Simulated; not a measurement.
Reactions of C2H7ClSi2, SMILES `[SiH3]C=C([SiH3])Cl`.

Gas-phase electronic energies from the program, PBE0-D4/def2-TZVP geometries. CCSD(T)/CBS adds triple-zeta CCSD(T) − MP2 to the extrapolated MP2 energy (def2 sets, frozen cores). This one scheme is used for every species. Double bonds are as drawn, so ΔE can hold a change between cis and trans. DFT in def2-TZVPP. For Sc outer-core shells are correlated without core-valence functions, which leaves a few kJ/mol of doubt a bond. Scalar relativity is left out up to krypton. One conformer a species, not always the lowest.

```json
{"reaction": "`[SiH3]/C=C(\\[SiH3])Cl` + `CSSS` → `[SiH3]CSSS` + `[SiH3]/C=C/Cl`", "CCSD(T)/CBS(def2) (eV)": "0.01"}
{"reaction": "`[SiH3]/C=C(\\[SiH3])Cl` + `[NH2][Sc]([OH])[OH]` → `[NH2][Sc]([OH])[O][SiH3]` + `[SiH3]/C=C/Cl`", "CCSD(T)/CBS(def2) (eV)": "-1.24"}
{"reaction": "`[SiH3]/C=C(\\[SiH3])Cl` + H₂O → `O/C(Cl)=C/[SiH3]` + SiH₄", "CCSD(T)/CBS(def2) (eV)": "?"}
{"reaction": "`[SiH3]/C=C(\\[SiH3])Cl` + `[SiH3][N]1[CH2][AlH]1` → `[SiH3][SiH2][N]1[CH2][AlH]1` + `[SiH3]/C=C/Cl`", "CCSD(T)/CBS(def2) (eV)": "-0.05"}
{"reaction": "`[SiH3]/C=C(\\[SiH3])Cl` + `[SiH3][AlH][SH]` → `[SiH3][AlH][S][SiH3]` + `[SiH3]/C=C/Cl`", "CCSD(T)/CBS(def2) (eV)": "-0.71"}
{"reaction": "`[SiH3]/C=C(\\[SiH3])Cl` + `B/C=C/O` → `B/C=C/[SiH3]` + `O/C(Cl)=C/[SiH3]`", "CCSD(T)/CBS(def2) (eV)": "?"}
{"reaction": "`[SiH3]/C=C(\\[SiH3])Cl` + `B1CN1` → `[SiH3]N1BC1` + `[SiH3]/C=C/Cl`", "CCSD(T)/CBS(def2) (eV)": "-0.80"}
```

Question: Fill in the missing values. (Best estimate.)

Answer: Computed: `[SiH3]/C=C(\[SiH3])Cl` + H₂O → `O/C(Cl)=C/[SiH3]` + SiH₄: +0.55 eV; `[SiH3]/C=C(\[SiH3])Cl` + `B/C=C/O` → `B/C=C/[SiH3]` + `O/C(Cl)=C/[SiH3]`: +0.26 eV.

Largest T1 diagnostic: 0.016, for `[NH2][Sc]([OH])[OH]`.

Wall times of runs on species here (3 to 13 atoms): PBE0-D4/def2-TZVPP single point (17 runs), 0.2 to 6.5 s each on 2 to 4 threads, plus one NVIDIA H100 GPU for one of the runs; PBE0-D4/def2-TZVP vibrational analysis (12 runs), 0.8 s to 3.4 min each on 2 to 4 threads, plus one NVIDIA H100 GPU for one of the runs. They ran on various AMD EPYC, Arm Neoverse and Intel Xeon processors (where recorded). Some hosts and some GPUs were shared, and the program was a development build.
